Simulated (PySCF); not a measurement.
Level of theory: r2SCAN-D4/def2-TZVP in PySCF 2.14.0. All species are isolated molecules in the gas phase. 

Reference species (SMILES): `C=[C]C#N` (neutral, multiplicity 2).

```
Quantity        Value
-------------  ------
dipole moment  3.96 D
```

Changed species: `C(#N)/C=[C]/[H]` (H atom removed from C1; the reference has H atom removed from C2).

**Question.** Predict the effect on the dipole moment.

**Answer.** the dipole moment goes up by 0.32 D, to 4.28 D.
